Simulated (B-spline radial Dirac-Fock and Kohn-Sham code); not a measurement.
**Relativistic shifts of the levels of Th⁺**

System: thorium as Th⁺ in the configuration [Rn] 6d1 7s2.

Both columns are ΔSCF binding energies of the configuration average from a radial B-spline solver: non-relativistic Hartree-Fock with a point nucleus, and Dirac-Fock with a finite nucleus and the Coulomb interaction alone, averaged over the two j levels with weights 2j+1.

```
shell  Hartree-Fock (eV)  Dirac-Fock (eV)  shift (eV)  shift (%)
   1s            96557.4         110340.6   +13783.18     +14.27
   2s            16805.9          20587.7    +3781.82     +22.50
   2p            16220.4          17514.7    +1294.32      +7.98
   3s             4263.5           5228.2     +964.66     +22.63
   3p             3979.4           4345.2     +365.82      +9.19
   3d             3454.2           3420.6      -33.58      -0.97
   4s             1103.1           1358.0     +254.89     +23.11
   4p              972.1           1061.4      +89.28      +9.18
   4d              730.0            714.0      -15.99      -2.19
   4f              394.2            356.1      -38.12      -9.67
   5s              260.5            316.3      +55.85     +21.44
   5p              208.3            222.3      +13.98      +6.71
   5d              116.1            107.1       -9.00      -7.75
   6s              52.30            61.93       +9.64     +18.43
   6p              35.07            35.88       +0.81      +2.31
   6d              14.46            12.21       -2.25     -15.55
   7s              10.05            11.34       +1.29     +12.83
```

Relativity binds 1s, 2s, 2p, 3s, 3p, 4s, 4p, 5s, 5p, 6s, 6p, 7s more strongly, among those listed most of all 4s in relative terms, and 3d, 4d, 4f, 5d, 6d more weakly, because the contracted s and p shells screen the nucleus better.

Values without a named source are computed, but for edge energies of neutral atoms, which are taken from tables.
